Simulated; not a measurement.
InEt2(iBu) (C₈H₁₉In). Charge 0, multiplicity 1. Geometry r2SCAN-D4/def2-SVP; atoms count from 1.

```xyz
28

In    0.658   -0.353   -0.194
C     2.634    0.598   -0.018
C     3.753   -0.193   -0.701
H     2.849    0.707    1.062
H     2.571    1.621   -0.427
H     4.741    0.286   -0.575
H     3.843   -1.216   -0.298
H     3.588   -0.290   -1.789
C     0.360   -2.339    0.701
C    -0.975   -3.006    0.378
H     0.482   -2.209    1.793
H     1.208   -2.975    0.389
H    -1.083   -3.990    0.871
H    -1.832   -2.391    0.702
H    -1.101   -3.175   -0.705
C    -0.989    0.639   -1.280
C    -1.834    1.534   -0.366
C    -0.993    2.637    0.278
C    -2.564    0.718    0.701
H    -1.620   -0.135   -1.752
H    -0.543    1.236   -2.095
H    -2.611    2.033   -0.983
H    -0.234    2.207    0.960
H    -1.611    3.328    0.874
H    -0.453    3.228   -0.479
H    -1.843    0.221    1.378
H    -3.185   -0.072    0.250
H    -3.216    1.351    1.325
```

In the def2 sets In takes a core potential; there is no spin–orbit coupling.

(1) Estimate the Mulliken populations from the PBE0/def2-TZVP orbitals of the program.

(2) And the Mayer bond orders between bonded heavy atoms (over 0.3)?

Answers

(1) 
```json
{"atom": "In1", "charge (e)": "0.67"}
{"atom": "C2", "charge (e)": "-0.46"}
{"atom": "C3", "charge (e)": "-0.39"}
{"atom": "H4", "charge (e)": "0.12"}
{"atom": "H5", "charge (e)": "0.13"}
{"atom": "H6", "charge (e)": "0.12"}
{"atom": "H7", "charge (e)": "0.13"}
{"atom": "H8", "charge (e)": "0.12"}
{"atom": "C9", "charge (e)": "-0.49"}
{"atom": "C10", "charge (e)": "-0.35"}
{"atom": "H11", "charge (e)": "0.12"}
{"atom": "H12", "charge (e)": "0.12"}
{"atom": "H13", "charge (e)": "0.12"}
{"atom": "H14", "charge (e)": "0.12"}
{"atom": "H15", "charge (e)": "0.11"}
{"atom": "C16", "charge (e)": "-0.48"}
{"atom": "C17", "charge (e)": "-0.02"}
{"atom": "C18", "charge (e)": "-0.36"}
{"atom": "C19", "charge (e)": "-0.38"}
{"atom": "H20", "charge (e)": "0.13"}
{"atom": "H21", "charge (e)": "0.13"}
{"atom": "H22", "charge (e)": "0.08"}
{"atom": "H23", "charge (e)": "0.11"}
{"atom": "H24", "charge (e)": "0.12"}
{"atom": "H25", "charge (e)": "0.13"}
{"atom": "H26", "charge (e)": "0.11"}
{"atom": "H27", "charge (e)": "0.13"}
{"atom": "H28", "charge (e)": "0.12"}
```
Mulliken values and Mayer orders depend strongly on the basis.

(2) In1–C2 0.85 (2.20 Å); In1–C9 0.85 (2.20 Å); In1–C16 0.81 (2.21 Å); C2–C3 1.00 (1.53 Å); C9–C10 1.00 (1.53 Å); C16–C17 1.01 (1.53 Å); C17–C18 1.00 (1.53 Å); C17–C19 0.99 (1.53 Å).
